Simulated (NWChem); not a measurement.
Species: InNH₄F₂; SMILES of its parts N.[InH]([F])[F]

```xyz
8

In    -0.3265    -0.2688     0.0000
H     -1.0839    -1.7947     0.0000
F     -0.2055     0.8976     1.5952
F     -0.2055     0.8976    -1.5952
N      1.9804    -0.1551     0.0000
H      2.1497     0.4209    -0.8274
H      2.6214    -0.9462     0.0000
H      2.1497     0.4209     0.8274
```
Atoms are numbered in this order, from 1.

Computed with NWChem. Structure relaxed at the PBE0/def2-SVP (def2 core potentials past Kr) level.

For level PBE0/STO-3G, non-relativistic:

| Item | Value |
|---|---|
| highest occupied level (eV) | -2.15 |
| dipole (D) | 5.09 |

Estimate the same quantities for level PBE0/3-21G, non-relativistic.


- highest occupied level (eV): -7.65
- dipole (D): 5.37
